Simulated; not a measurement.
Input file:

```yaml
crystal:
  periodic: [false, false, false]
  atoms:
    - { symbol: Si, position_ang: [0.29865, 0.15443, 0.580751] }
    - { symbol: O, position_ang: [-0.358186, -0.008196, -1.100983] }
    - { symbol: O, position_ang: [1.220833, -1.020389, 0.168913] }
    - { symbol: H, position_ang: [0.403141, -0.811603, -0.970575] }
    - { symbol: Cl, position_ang: [0.976457, 2.050315, 0.816246] }
    - { symbol: Cl, position_ang: [-1.290665, -0.116296, 1.828929] }
    - { symbol: H, position_ang: [-1.25023, -0.248161, -1.323182] }
basis:
  gaussian: { orbitals: def2-SVP }
hamiltonian:
  xc: hf
md:
  timestep: 0.5
  n_steps: 200
  ensemble: nve
  temperature: 300.0
  initial_velocities: maxwell_boltzmann
  seed: 10703
```

Launched with:

```bash
$ dft run input.yaml --threads 2 --pin off --max-ram 3072MiB --backend cpu --events-out ev --progress --plain --runs-dir out
```

Hardware: 2 threads of Intel(R) Xeon(R) Platinum 8488C (Sapphire Rapids) (shared host).

Roughly how long does this run take, and how much memory?

2.9 min, with a peak of 0.2 GiB, for 201 ionic steps.
